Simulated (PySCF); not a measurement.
PySCF input:

```python
from pyscf import gto, scf, mp, cc as ccmod

mol = gto.M(
    atom='''
    Si    0.11510909    0.00000000   -1.55811833
    C    -0.53717574    0.00000000    0.00000000
    Si    0.11510909    0.00000000    1.55811833
    ''',
    basis='cc-pvdz',
    charge=0,
    spin=0,
    verbose=4,
)

mf = scf.RHF(mol)
mf.conv_tol = 1e-10
mf.max_cycle = 100
mf.kernel()
mp2 = mp.MP2(mf, frozen=11).run()
cc = ccmod.CCSD(mf, frozen=11)
cc.max_cycle = 100
cc.kernel()
et = cc.ccsd_t()
print(f'E(CCSD(T)) = {cc.e_tot + et:.9f}')
```

Task: What final total energy does it print?

Result: -615.94128 Eh (CCSD(T)/cc-pVDZ).
